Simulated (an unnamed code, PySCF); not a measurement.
Sc2(mu-Cl)2(Cl)4 (Cl6Sc2), SMILES [Cl][Sc]([Cl])[Cl].[Cl][Sc]([Cl])[Cl] (of the two monomers; the molecule is their bridged dimer), neutral, multiplicity 1. Atoms are numbered in the order given.

```xyz
8

Sc     1.7865    -0.0231     0.0032
Sc    -1.7865     0.0239    -0.0025
Cl     0.0228     1.7295    -0.0017
Cl     2.9801    -0.0340     1.9181
Cl     2.9786    -0.0443    -1.9124
Cl    -0.0228    -1.7286     0.0076
Cl    -2.9860     0.0445     1.9085
Cl    -2.9726     0.0341    -1.9219
```

Coordinates come from a B3LYP-D3(BJ)/def2-SVP optimisation.

Two levels are set side by side: PBE-D3(BJ)/def2-SVP (unnamed code) and B3LYP-D3(BJ)/def2-SVP (unnamed code). Each level has its own optimised geometry; the coordinates shown are those of the second. Frequencies come from the Hessian of PySCF at each geometry. Differences are taken from unrounded values.

```tsv
quantity	B3LYP-D3(BJ)
mean bond length (Å)	2.505
bond Sc1–Sc2 (Å)	3.573
bond Sc1–Cl3 (Å)	2.486
bond Sc1–Cl4 (Å)	2.256
bond Sc1–Cl5 (Å)	2.256
bond Sc1–Cl6 (Å)	2.486
bond Sc2–Cl3 (Å)	2.486
bond Sc2–Cl6 (Å)	2.486
bond Sc2–Cl7 (Å)	2.256
bond Sc2–Cl8 (Å)	2.256
highest harmonic wavenumber (cm⁻¹)	488
mean harmonic wavenumber (cm⁻¹)	210
zero-point energy (kcal/mol)	5.40
```

Q: What does PBE-D3(BJ) give, and how far is it from B3LYP-D3(BJ)? (The exact figures need the calculation; the answer reports its results.)

A: 
```
quantity                            PBE-D3(BJ)  PBE-D3(BJ) minus B3LYP-D3(BJ)
----------------------------------  ----------  -----------------------------
mean bond length (Å)                     2.504                         -0.001
bond Sc1–Sc2 (Å)                         3.564                         -0.010
bond Sc1–Cl3 (Å)                         2.485                         -0.001
bond Sc1–Cl4 (Å)                         2.257                          0.000
bond Sc1–Cl5 (Å)                         2.257                          0.000
bond Sc1–Cl6 (Å)                         2.485                         -0.001
bond Sc2–Cl3 (Å)                         2.485                         -0.001
bond Sc2–Cl6 (Å)                         2.485                         -0.001
bond Sc2–Cl7 (Å)                         2.257                          0.000
bond Sc2–Cl8 (Å)                         2.257                          0.000
highest harmonic wavenumber (cm⁻¹)         478                            -10
mean harmonic wavenumber (cm⁻¹)            204                             -6
zero-point energy (kcal/mol)              5.25                          -0.15
```
